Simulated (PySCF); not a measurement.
Finite-field polarisability of F⁻ (fluorine, charge -1)

[Ne], closed-shell 1S. Computed with PySCF 2.14 in dyall-av2z, with no relativity, point nucleus. Frozen: 1s2. Energy changes in a uniform field (μhartree):

```json
{"axis": "x", "F (au)": "0.0058", "HF": "-98.674", "MP2": "-123.488", "CCSD": "-117.519", "CCSD(T)": "-122.599"}
{"axis": "x", "F (au)": "0.0116", "HF": "-395.126", "MP2": "-494.643", "CCSD": "-470.724", "CCSD(T)": "-491.116"}
```

(1) Derive α along x at CCSD(T) from the two fields.

(2) And the mean polarisability at each level?

The polarisability of an anion needs two sets of diffuse s and p functions; this basis lacks them, so these values show the method and not the converged property.

A double-zeta set is small for polarisabilities.

Answers

(1) With ΔE = −αF²/2 − γF⁴/24, α = −(16 ΔE(F) − ΔE(2F))/(6F²) = 7.285 bohr³.

(2) HF 5.864, MP2 7.338, CCSD 6.984, CCSD(T) 7.285 bohr³.
